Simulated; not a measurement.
`C=[C](F)[AlH][OH]`. The species carries charge 0 and has multiplicity 1.

| atom | x (Å) | y (Å) | z (Å) |
| --- | --- | --- | --- |
| C1 | 1.441 | -0.494 | -0.699 |
| C2 | 0.472 | 0.409 | -0.779 |
| F3 | 0.554 | 1.353 | -1.757 |
| Al4 | -1.078 | 0.488 | 0.408 |
| O5 | -1.077 | -0.730 | 1.585 |
| H6 | 1.390 | -1.251 | 0.074 |
| H7 | 2.286 | -0.500 | -1.381 |
| H8 | -2.229 | 1.565 | 0.305 |
| H9 | -1.758 | -0.839 | 2.245 |

Question: What are the harmonic wavenumbers in cm⁻¹ at PBE0-D4/def2-TZVP (finite differences of forces, unscaled)? (An estimate is asked.)

Answer: the program gave: 69, 117, 264, 282, 369, 375, 515, 574, 612, 688, 777, 870, 927, 950, 1202, 1388, 1672, 1952, 3154, 3256, 3968.

Question: Is this a minimum?

Answer: Yes, all 21 modes are real.

Question: Give the ideal-gas thermochemistry at 298.15 K and 1 bar (rigid rotor, harmonic oscillator; point group Cs, symmetry number 1).

Answer: Zero-point energy 143.4 kJ/mol; H(298) − E = 163.9 kJ/mol; entropy 339.8 J/(mol·K), of which translation 165.0, rotation 111.2, vibration 63.5; G(298) − E = 62.6 kJ/mol. Modes under 100 cm⁻¹ are hindered rotations or soft bends, so the harmonic entropy is rough.

Question: And at 400, 500, 600, 800 and 1000 K?

Answer: 
```csv
T (K),H − E (kJ/mol),S (J/mol/K),G − E (kJ/mol)
400,175.5,373.1,26.2
500,188.4,401.9,-12.5
600,202.5,427.5,-54.0
800,233.1,471.4,-144.1
1000,266.1,508.2,-242.1
```

Wall-clock times of runs on this molecule (9 atoms): PBE0-D4/def2-TZVP relaxation, 24 s; PBE0-D4/def2-TZVP vibrational analysis, 1.7 min. They ran on 2 threads of Intel Xeon Platinum 8581C. The hosts were shared, so the times are rough. The program was a development build.
